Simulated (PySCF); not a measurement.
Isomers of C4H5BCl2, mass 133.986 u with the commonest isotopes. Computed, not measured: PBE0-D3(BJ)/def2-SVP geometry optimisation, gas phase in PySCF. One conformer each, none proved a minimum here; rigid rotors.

Task: Order these by dipole moment, smallest first.
A. `CCC#CB(Cl)Cl`
B. `[CH3:1][C:2]#[C:3][CH2:4][B:5]([Cl:6])[Cl:7]` with C3–C4–B5–Cl6 177°
C. `[BH2:1][C@H:2]1[CH2:3][C:4]([Cl:5])=[C:6]1[Cl:7]` with H–B1–C2–C3 -144° and 41°
D. `[CH2:1]=[CH:2]/[CH:3]=[CH:4]\[B:5]([Cl:6])[Cl:7]` with C1–C2–C3–C4 180°

Result: B (1.22 D), C (1.77 D), D (2.56 D), A (3.10 D).

Task: Order these by rotational constant B, largest first.
A. `[BH2:1][C@H:2]1[CH2:3][C:4]([Cl:5])=[C:6]1[Cl:7]` with H–B1–C2–C3 -144° and 41°
B. `[Cl:1][BH:2]/[CH:3]=[C:4]1/[CH2:5][C@@H:6]1[Cl:7]` with Cl1–B2–C3–C4 6°
C. `CCC#CB(Cl)Cl`
D. `[CH3:1][C:2]#[C:3][CH2:4][B:5]([Cl:6])[Cl:7]` with C3–C4–B5–Cl6 177°
E. `[CH2:1]=[CH:2]/[CH:3]=[CH:4]\[B:5]([Cl:6])[Cl:7]` with C1–C2–C3–C4 180°

Result: A (1445 MHz), B (1308 MHz), E (902.2 MHz), D (791.5 MHz), C (740.2 MHz).

Task: Order these by rotational constant C, largest first.
A. `[CH3:1][C:2]#[C:3][CH2:4][B:5]([Cl:6])[Cl:7]` with C3–C4–B5–Cl6 177°
B. `[CH2:1]=[CH:2]/[CH:3]=[CH:4]\[B:5]([Cl:6])[Cl:7]` with C1–C2–C3–C4 180°
C. `[BH2:1][C@H:2]1[CH2:3][C:4]([Cl:5])=[C:6]1[Cl:7]` with H–B1–C2–C3 -144° and 41°
D. `[Cl:1][BH:2]/[CH:3]=[C:4]1/[CH2:5][C@@H:6]1[Cl:7]` with Cl1–B2–C3–C4 6°
E. `CCC#CB(Cl)Cl`

Result: D (931.6 MHz), C (913.2 MHz), B (711.4 MHz), A (654.4 MHz), E (590.9 MHz).

```json
{"SMILES": "CC#CCB(Cl)Cl", "point group": "–", "Ia (u·Å²)": "140.31", "Ib (u·Å²)": "638.49", "Ic (u·Å²)": "772.27", "κ": "-0.91", "μa (D)": "1.05", "μb (D)": "0.62", "μc (D)": "0.04"}
{"SMILES": "C=C/C=C\\B(Cl)Cl", "point group": "Cs", "Ia (u·Å²)": "150.26", "Ib (u·Å²)": "560.19", "Ic (u·Å²)": "710.44", "κ": "-0.86", "μa (D)": "2.44", "μb (D)": "0.78", "μc (D)": "0.00"}
{"SMILES": "ClB/C=C1/C[C@@H]1Cl", "point group": "C1", "Ia (u·Å²)": "202.92", "Ib (u·Å²)": "386.48", "Ic (u·Å²)": "542.50", "κ": "-0.52", "μa (D)": "1.29", "μb (D)": "2.15", "μc (D)": "0.77"}
{"SMILES": "B[C@H]1CC(Cl)=C1Cl", "point group": "C1", "Ia (u·Å²)": "226.89", "Ib (u·Å²)": "349.86", "Ic (u·Å²)": "553.40", "κ": "-0.19", "μa (D)": "0.63", "μb (D)": "1.54", "μc (D)": "0.61"}
{"SMILES": "CCC#CB(Cl)Cl", "point group": "near Cs", "Ia (u·Å²)": "179.20", "Ib (u·Å²)": "682.79", "Ic (u·Å²)": "855.20", "κ": "-0.87", "μa (D)": "3.07", "μb (D)": "0.38", "μc (D)": "0.04"}
```

Time and hardware: 5 timed runs behind this (PBE0-D3(BJ)/def2-SVP geometry optimisation; inputs of 12 atoms) took 39 to 88 s of wall time each (median 54 s), on one thread of Arm Neoverse V1 or Arm Neoverse V2 (where recorded). Some hosts were shared with other jobs.
